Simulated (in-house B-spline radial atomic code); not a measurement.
Atomic self-consistent-field run: Ra⁶⁺. Computed with a radial B-spline atomic code at the basis-set limit: scalar-relativistic (X2C) r2SCAN, spin-polarised, spherical fractional occupations, Fermi nucleus of rms radius 5.7211 fm.

Command:
```bash
python run_scf.py task.json out
```
Settings (nuclear radius in fm, mass in u):
```
Z                88
configuration    [Xe] 4f14 5d10 6s2 6p2
hamiltonian      x2c
method           r2scan
spin_polarised   True
nucleus          fermi
rms_radius       5.7211
atomic_mass      226.02541
speed_of_light   137.035999084
```

Output (hartree, bohr):
```
 radial grid: 68 intervals, B-splines of order 8, outer radius 28.6567 bohr

 iter        energy (Eh)    residual
    1      -24973.475259    1.85e-01
    2      -24973.491067    2.84e-03
    3      -24973.491101    1.15e-03
    4      -24973.491103    5.55e-04
    5      -24973.491104    4.47e-05
    6      -24973.491104    6.20e-06
    7      -24973.491104    1.68e-06
    8      -24973.491104    7.55e-07

 total energy                    -24973.49110
 kinetic                           29924.0471
 electron-nucleus                 -63704.9231
 Hartree                            9252.9829
 exchange-correlation               -445.5980

 orbital      occ     eigenvalue          <r>       <r^2>       <1/r>       r_max
 1s up      1.000     -3817.4165    0.0136533 0.000267354     129.436    0.007731
 1s down    1.000     -3817.4115    0.0136532 0.000267353     129.436    0.007731
 2s up      1.000      -704.5231     0.060223  0.00436885      30.802     0.05144
 2s down    1.000      -704.5224     0.060223  0.00436884     30.8019     0.05144
 2p up      3.000      -598.0961    0.0556252  0.00380742     23.3426     0.04283
 2p down    3.000      -598.0932    0.0556253  0.00380743     23.3426     0.04283
 3s up      1.000      -177.1335     0.157085   0.0283992     10.9491       0.146
 3s down    1.000      -177.1319     0.157085   0.0283992      10.949       0.146
 3p up      3.000      -146.9510     0.159928   0.0297989     8.99558       0.147
 3p down    3.000      -146.9488     0.159929   0.0297989      8.9955       0.147
 3d up      5.000      -117.0872     0.146256   0.0250262      8.1918      0.1204
 3d down    5.000      -117.0849     0.146256   0.0250261     8.19179      0.1204
 4s up      1.000       -45.5899     0.343705    0.133462     4.58212      0.3265
 4s down    1.000       -45.5856     0.343705    0.133459     4.58191      0.3265
 4p up      3.000       -35.6054     0.366978    0.153121     3.88824      0.3454
 4p down    3.000       -35.6011      0.36696    0.153101     3.88825      0.3454
 4d up      5.000       -24.3790     0.384154    0.170071      3.4544      0.3506
 4d down    5.000       -24.3741     0.384109    0.170025     3.45468      0.3506
 5s up      1.000       -11.4084     0.733669    0.601812     1.95457      0.6906
 5s down    1.000       -11.3963     0.734163    0.602564     1.95278      0.6909
 5p up      3.000        -8.4032     0.822364    0.759361     1.65233       0.763
 5p down    3.000        -8.3946     0.822336    0.758838     1.65129      0.7635
 4f up      7.000       -12.5109     0.387942    0.177409     3.08416      0.3089
 4f down    7.000       -12.5055     0.387859    0.177325     3.08465      0.3089
 5d up      5.000        -4.9527     0.986978     1.10746     1.33544      0.8788
 5d down    5.000        -4.9376      0.98143     1.09274       1.341      0.8786
 6s up      1.000        -3.5380         1.59     2.80546     0.83869        1.49
 6s down    1.000        -3.4290       1.5677     2.73217    0.857142       1.472
 6p up      2.000        -2.7384      1.83141     3.72096    0.707832       1.718
```


One-electron X2C: radii and densities carry no picture-change correction, so inner-shell <1/r> comes out high (for 1s by about 2 % at Z = 33, 5 % at 54, 10 % at 75, 30 % at 118) and <r> low.

Run time: a run of the calculation behind this took 0.32 s (wall time) on one thread (processor not recorded).
